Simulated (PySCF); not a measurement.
Radial density of Bk⁵⁹⁺ (berkelium, charge +59)

B2PLYP, [Kr] 4d2, high-spin 3F determinant. All numbers are calculated (PySCF 2.14, scalar relativity by spin-free X2C-1e, in an uncontracted even-tempered set (18 s from 9.2 bohr⁻², ratio 2.5; 14 p from 12 bohr⁻², ratio 2.5; 8 d from 12 bohr⁻², ratio 2.5; 4 f from 48 bohr⁻², ratio 2.7; 3 g from 73 bohr⁻², ratio 2.7)).

```tsv
r (bohr)	4πr²ρ (e/bohr)	4πr²(ρα − ρβ)
0.0112	135.1	0.0041
0.0189	129.7	0.0585
0.0317	184.4	0.5046
0.0534	162.9	2.4533
0.0898	160.2	3.8091
0.151	121.4	-0.0186
0.254	57.72	9.0399
0.427	12.78	2.5400
0.719	0.03992	0.0125
```

Densities and radii are taken from the X2C orbitals without a picture-change correction, which distorts them close to the nucleus.

Spin-orbit coupling is strong in this species (close to jj coupling), so the high-spin LS determinant is a model state, not a physical level.

(1) Where is the radial spin density 4πr²(ρα − ρβ) most negative, and why is it negative at all?

## Answers

(1) Around r = 0.151 bohr, down to -0.0186 e/bohr: exchange with the open shell polarises the paired shells in an unrestricted calculation.
